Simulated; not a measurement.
`C[O][Ga]([NH2])[F]` + `O[SiH2][SiH2]O[SiH3]` → `[NH2][Ga]([F])[O][SiH3]` + `CO[SiH2][SiH2]O`  (redistribution)

Isolated molecules relaxed with PBE0-D4/def2-TZVP; ΔE leaves out vibrations. CCSD(T)/CBS adds triple-zeta CCSD(T) − MP2 to the extrapolated MP2 energy (def2 sets, frozen cores). Functionals use def2-TZVPP. For Ga outer-core shells are correlated without core-valence functions, which leaves a few kJ/mol of doubt a bond. Scalar relativity is left out up to krypton. One conformer a species, not always the lowest.

`C[O][Ga]([NH2])[F]`:

Z-matrix (Å, degrees):
```
C
O 1 1.411
H 1 1.095 2 109.5
H 1 1.095 2 109.5 3 -118.4
H 1 1.095 2 113.1 3 120.8
Ga 2 1.764 1 122.8 3 -120.0
F 6 1.755 2 116.4 1 -0.5
N 6 1.797 2 124.2 1 175.8
H 8 1.006 6 120.0 2 166.0
H 8 1.006 6 120.6 2 18.1
```

`O[SiH2][SiH2]O[SiH3]`:

Cartesian coordinates in Å:
```
O -1.349 1.833 -0.226
Si -0.620 1.409 1.198
Si 1.278 0.070 0.811
O 0.870 -1.204 -0.155
Si -0.001 -1.640 -1.462
H -1.706 1.121 -0.760
H -0.237 2.682 1.860
H -1.568 0.677 2.091
H 2.357 0.853 0.145
H 1.825 -0.482 2.080
H -1.344 -0.987 -1.418
H -0.185 -3.110 -1.448
H 0.679 -1.221 -2.714
```

`[NH2][Ga]([F])[O][SiH3]`:

Z-matrix (Å, degrees):
```
Si
O 1 1.636
H 1 1.488 2 111.1
H 1 1.488 2 111.1 3 -120.9
H 1 1.485 2 108.0 3 119.5
Ga 2 1.762 1 138.0 3 60.3
F 6 1.749 2 116.4 1 -0.3
N 6 1.792 2 123.4 1 176.4
H 8 1.005 6 121.3 2 15.3
H 8 1.005 6 121.1 2 168.7
```

`CO[SiH2][SiH2]O`:

```xyz
13

C     2.321   -0.445   -1.060
O     1.318   -0.237   -0.093
Si   -0.273   -0.063   -0.486
Si   -1.449    0.197    1.530
O    -3.034    0.587    1.246
H     3.276   -0.562   -0.545
H     2.129   -1.350   -1.648
H     2.397    0.407   -1.746
H    -0.468    1.129   -1.371
H    -0.747   -1.242   -1.274
H    -0.772    1.239    2.357
H    -1.486   -1.071    2.300
H    -3.210    1.411    0.791
```

Task: Is it downhill or uphill in electronic energy at CCSD(T)/CBS, and by how much? (An estimate is asked.)

Result: the program gave: Nearly level: ΔE = -2.9 kJ/mol.

Task: What do these levels give: PBE-D4, r2SCAN-D4, PBE0-D4, B2PLYP, PBE, HF/def2-TZVPP? (Best estimate.)

Result: Computed: PBE-D4 1.1, r2SCAN-D4 -1.3, PBE0-D4 -1.6, B2PLYP -4.5, PBE -1.8, HF/def2-TZVPP -11.7 kJ/mol.

Largest T1 diagnostic among the species: 0.013.

The D4 term adds +4.7 kJ/mol with B3LYP and +2.7 kJ/mol with PBE0; it sums over pairs of atoms, weighted by their polarisabilities, and B3LYP, whose exchange is more repulsive, gets the larger term. In def2-TZVPP, CCSD(T) changes the Hartree–Fock value by +7.3 kJ/mol (the triples alone add +1.1 kJ/mol) and MP2 changes it by +6.8 kJ/mol.

B3LYP here is the variant with VWN-RPA as its local correlation; programs differ in this.

Wall times of runs on species here (10 to 13 atoms): PBE-D4/def2-TZVPP single point (4 runs), 3.5 to 4.1 s each on 2 to 4 threads, plus one NVIDIA H100 GPU for one of the runs; PBE0-D4/def2-TZVPP single point (4 runs), 2.5 to 5 s each on 2 to 4 threads, plus one NVIDIA H100 GPU for one of the runs; r2SCAN-D4/def2-TZVPP single point (4 runs), 2.5 to 7.5 s each on 2 to 4 threads, plus one NVIDIA H100 GPU for one of the runs; CCSD(T)/def2-TZVPP single point (4 runs), 4 s to 6 min each on 2 to 4 threads, plus one NVIDIA H100 GPU for 3 of the runs; PBE0-D4/def2-TZVP relaxation (4 runs), 21 s to 3.7 min each on 2 to 4 threads, plus one NVIDIA H100 GPU for 2 of the runs; PBE0-D4/def2-TZVP vibrational analysis (2 runs), 3.8 to 4 min each on 2 to 4 threads. They ran on AMD EPYC 7R13 or Arm Neoverse V1 (where recorded). Some hosts and some GPUs were shared, and the program was a development build.
